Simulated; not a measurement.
Reactions of AlCl₂H₃OSi (`[OH][Al]([Cl])[SiH2]Cl`).

Program: an electronic-structure code. Geometries: PBE0-D4/def2-TZVP. ΔE: electronic, gas phase. CCSD(T)/CBS adds triple-zeta CCSD(T) − MP2 to the extrapolated MP2 energy (def2 sets, frozen cores). This one scheme is used for every species. For Ge outer-core shells are correlated without core-valence functions, which leaves a few kJ/mol of doubt a bond. Scalar relativity is left out up to krypton. Each species was taken in one conformer, which may not be the lowest.

(1) Order these by ΔE at CCSD(T)/CBS, lowest first. (Estimate.)
A. `[OH][Al]([Cl])[SiH2]Cl` + H₂ → `[SiH3]Cl` + `[OH][AlH][Cl]`
B. `[OH][Al]([Cl])[SiH2]Cl` + `CC[NH][GeH3]` → `CC[N]([GeH3])[SiH2]Cl` + `[OH][AlH][Cl]`
C. `[OH][Al]([Cl])[SiH2]Cl` → `[OH][Al]([Cl])[Cl]` + `[SiH2]`
D. `[OH][Al]([Cl])[SiH2]Cl` + NH₃ → `N[SiH2][Al]([OH])[Cl]` + HCl
E. `[OH][Al]([Cl])[SiH2]Cl` + `O[SiH3]` → `[OH][Al]([Cl])[O][SiH3]` + `[SiH3]Cl`
F. `[OH][Al]([Cl])[SiH2]Cl` + H–F → `[OH][Al]([F])[Cl]` + `[SiH3]Cl`
G. `[OH][Al]([Cl])[SiH2]Cl` + `NC[SiH3]` → `[SiH3]CN[SiH2]Cl` + `[OH][AlH][Cl]`

Largest T1 diagnostic: 0.014, for `[SiH2]`.

Answers

(1) F (-170.0 kJ/mol), E (-150.5 kJ/mol), B (-77.6 kJ/mol), G (-65.2 kJ/mol), A (-15.6 kJ/mol), D (+57.3 kJ/mol), C (+177.3 kJ/mol).

Wall-clock times of runs on species here: PBE0-D4/def2-TZVP vibrational analysis (15 runs), 0.15 s to 1.9 min each. They ran on 2 to 4 threads of various AMD EPYC and Arm Neoverse processors (where recorded), plus one NVIDIA H100 GPU for 2 of the runs. Some shared hosts and GPUs; development build.
